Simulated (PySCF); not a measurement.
## Orbital levels and atomic charges: [C18H46Ge23P]+

System: [C18H46Ge23P]+ (nanocrystal GeC doped).

Cartesian coordinates (Å):
```
  1 C    -3.876   -0.058   -0.670
  2 C    -1.604   -2.377   -0.715
  3 C    -3.933   -2.284   -2.936
  4 C    -1.658   -0.026   -3.020
  5 Ge   -2.892   -1.104   -4.128
  6 Ge   -2.842   -3.477   -1.804
  7 Ge   -5.070   -1.159   -1.785
  8 C    -1.607   -0.088    1.607
  9 Ge   -2.727   -1.221    0.435
 10 C    -1.640    2.302   -0.683
 11 Ge   -2.756    1.107   -1.806
 12 C    -1.581    4.580    1.580
 13 Ge   -2.759    3.488    0.436
 14 P     0.837   -0.009   -0.837
 15 C     3.067   -2.492   -0.713
 16 C     0.714   -2.492   -3.066
 17 Ge    1.858   -3.587   -1.858
 18 Ge   -0.558   -1.361   -2.047
 19 C     0.690   -4.666   -0.689
 20 Ge    4.127   -1.103    2.892
 21 Ge    1.784   -1.157    5.071
 22 C     0.670   -0.057    3.876
 23 C     2.935   -2.283    3.934
 24 C     0.716   -2.376    1.604
 25 C     3.020   -0.026    1.658
 26 Ge    2.048   -1.360    0.559
 27 Ge    1.803   -3.476    2.843
 28 Ge   -0.435   -3.503    0.436
 29 Ge   -0.435   -1.221    2.727
 30 C     0.662    4.565   -0.662
 31 C     3.068    2.389   -0.619
 32 C     0.619    2.388   -3.068
 33 Ge    2.079    1.480   -2.079
 34 Ge   -0.533    1.157   -4.131
 35 Ge   -0.503    3.459   -1.815
 36 Ge    4.131    1.158    0.533
 37 Ge   -0.456    5.743    0.455
 38 C     0.682    2.303    1.640
 39 Ge    1.814    3.460    0.503
 40 Ge    1.805    1.108    2.756
 41 Ge   -0.551    1.216    0.551
 42 Ge   -0.437    3.489    2.758
 43 H    -4.480    0.566   -0.012
 44 H    -4.580   -2.906   -3.555
 45 H    -3.800   -0.186   -4.904
 46 H    -2.058   -1.908   -5.107
 47 H    -3.703   -4.295   -0.874
 48 H    -2.033   -4.428   -2.665
 49 H    -5.926   -2.018   -0.885
 50 H    -5.949   -0.261   -2.620
 51 H    -2.271    0.466    2.271
 52 H    -3.551   -2.147    1.319
 53 H    -3.623    1.985   -2.703
 54 H    -2.210    5.210    2.209
 55 H    -3.603    4.339   -0.479
 56 H    -3.679    2.638    1.293
 57 H     3.690   -1.852   -1.339
 58 H     3.723   -3.172   -0.172
 59 H     1.340   -1.852   -3.689
 60 H     0.174   -3.172   -3.723
 61 H     2.733   -4.468   -2.732
 62 H     0.053   -5.305   -1.298
 63 H     1.298   -5.306   -0.051
 64 H     4.904   -0.185    3.801
 65 H     5.106   -1.907    2.059
 66 H     0.885   -2.016    5.927
 67 H     2.619   -0.260    5.949
 68 H     0.011    0.567    4.480
 69 H     3.555   -2.905    4.581
 70 H     0.874   -4.294    3.704
 71 H     2.665   -4.427    2.035
 72 H    -1.357   -4.292    1.357
 73 H    -1.319   -2.147    3.551
 74 H     1.299    5.179   -1.300
 75 H     3.775    3.093   -1.059
 76 H     1.058    3.092   -3.776
 77 H     2.977    0.619   -2.977
 78 H    -1.438    2.017   -4.971
 79 H     0.346    0.326   -5.044
 80 H    -1.445    4.327   -2.640
 81 H     5.044    0.326   -0.345
 82 H     4.970    2.018    1.438
 83 H    -1.311    6.611   -0.436
 84 H     0.434    6.612    1.310
 85 H     2.639    4.327    1.444
 86 H     2.702    1.986    3.623
 87 H    -1.294    2.638    3.679
 88 H     0.478    4.339    3.603
```

Method: PBE/def2-SVP, gas phase, PySCF, fitting set def2-universal-JFIT, grid level 1.

Spin-orbit coupling is left out, which matters for the heavier atoms here.

(1) Give the orbital energies near the gap.

(2) Give the partial charges of the non-hydrogen atoms.

## Answers

(1) 
```csv
orbital,eV
HOMO-4,-8.72
HOMO-3,-8.70
HOMO-2,-8.68
HOMO-1,-8.57
HOMO,-8.33
LUMO,-4.14
LUMO+1,-3.92
LUMO+2,-3.85
LUMO+3,-3.61
```

(2) 
```json
{"atom": "C1", "Mulliken": "-0.46", "IAO": "-0.76", "Hirshfeld": "-0.24"}
{"atom": "C2", "Mulliken": "-0.69", "IAO": "-0.80", "Hirshfeld": "-0.27"}
{"atom": "C3", "Mulliken": "-0.50", "IAO": "-0.76", "Hirshfeld": "-0.24"}
{"atom": "C4", "Mulliken": "-0.68", "IAO": "-0.80", "Hirshfeld": "-0.27"}
{"atom": "Ge5", "Mulliken": "0.39", "IAO": "0.56", "Hirshfeld": "0.28"}
{"atom": "Ge6", "Mulliken": "0.39", "IAO": "0.56", "Hirshfeld": "0.28"}
{"atom": "Ge7", "Mulliken": "0.36", "IAO": "0.57", "Hirshfeld": "0.29"}
{"atom": "C8", "Mulliken": "-0.41", "IAO": "-0.75", "Hirshfeld": "-0.24"}
{"atom": "Ge9", "Mulliken": "0.46", "IAO": "0.69", "Hirshfeld": "0.29"}
{"atom": "C10", "Mulliken": "-0.67", "IAO": "-0.80", "Hirshfeld": "-0.28"}
{"atom": "Ge11", "Mulliken": "0.51", "IAO": "0.67", "Hirshfeld": "0.28"}
{"atom": "C12", "Mulliken": "-0.48", "IAO": "-0.76", "Hirshfeld": "-0.24"}
{"atom": "Ge13", "Mulliken": "0.39", "IAO": "0.56", "Hirshfeld": "0.28"}
{"atom": "P14", "Mulliken": "-0.60", "IAO": "-0.09", "Hirshfeld": "0.00"}
{"atom": "C15", "Mulliken": "-0.26", "IAO": "-0.70", "Hirshfeld": "-0.21"}
{"atom": "C16", "Mulliken": "-0.26", "IAO": "-0.70", "Hirshfeld": "-0.21"}
{"atom": "Ge17", "Mulliken": "0.36", "IAO": "0.73", "Hirshfeld": "0.34"}
{"atom": "Ge18", "Mulliken": "0.54", "IAO": "0.69", "Hirshfeld": "0.28"}
{"atom": "C19", "Mulliken": "-0.30", "IAO": "-0.71", "Hirshfeld": "-0.21"}
{"atom": "Ge20", "Mulliken": "0.39", "IAO": "0.56", "Hirshfeld": "0.28"}
{"atom": "Ge21", "Mulliken": "0.36", "IAO": "0.57", "Hirshfeld": "0.29"}
{"atom": "C22", "Mulliken": "-0.46", "IAO": "-0.76", "Hirshfeld": "-0.24"}
{"atom": "C23", "Mulliken": "-0.50", "IAO": "-0.76", "Hirshfeld": "-0.24"}
{"atom": "C24", "Mulliken": "-0.69", "IAO": "-0.80", "Hirshfeld": "-0.27"}
{"atom": "C25", "Mulliken": "-0.68", "IAO": "-0.80", "Hirshfeld": "-0.27"}
{"atom": "Ge26", "Mulliken": "0.54", "IAO": "0.69", "Hirshfeld": "0.28"}
{"atom": "Ge27", "Mulliken": "0.39", "IAO": "0.56", "Hirshfeld": "0.28"}
{"atom": "Ge28", "Mulliken": "0.47", "IAO": "0.69", "Hirshfeld": "0.30"}
{"atom": "Ge29", "Mulliken": "0.46", "IAO": "0.69", "Hirshfeld": "0.29"}
{"atom": "C30", "Mulliken": "-0.48", "IAO": "-0.76", "Hirshfeld": "-0.24"}
{"atom": "C31", "Mulliken": "-0.48", "IAO": "-0.74", "Hirshfeld": "-0.24"}
{"atom": "C32", "Mulliken": "-0.48", "IAO": "-0.74", "Hirshfeld": "-0.24"}
{"atom": "Ge33", "Mulliken": "0.49", "IAO": "0.58", "Hirshfeld": "0.30"}
{"atom": "Ge34", "Mulliken": "0.38", "IAO": "0.56", "Hirshfeld": "0.28"}
{"atom": "Ge35", "Mulliken": "0.48", "IAO": "0.69", "Hirshfeld": "0.29"}
{"atom": "Ge36", "Mulliken": "0.38", "IAO": "0.56", "Hirshfeld": "0.28"}
{"atom": "Ge37", "Mulliken": "0.34", "IAO": "0.57", "Hirshfeld": "0.29"}
{"atom": "C38", "Mulliken": "-0.67", "IAO": "-0.80", "Hirshfeld": "-0.28"}
{"atom": "Ge39", "Mulliken": "0.48", "IAO": "0.69", "Hirshfeld": "0.29"}
{"atom": "Ge40", "Mulliken": "0.51", "IAO": "0.67", "Hirshfeld": "0.28"}
{"atom": "Ge41", "Mulliken": "0.52", "IAO": "0.68", "Hirshfeld": "0.27"}
{"atom": "Ge42", "Mulliken": "0.39", "IAO": "0.56", "Hirshfeld": "0.28"}
```

Run time: the PySCF run behind this (88 atoms in its input) took 3 min of wall time on 8 threads of Intel Xeon 6975P-C, with a peak memory of 7.9 GiB. The host was shared, so the time is rough.
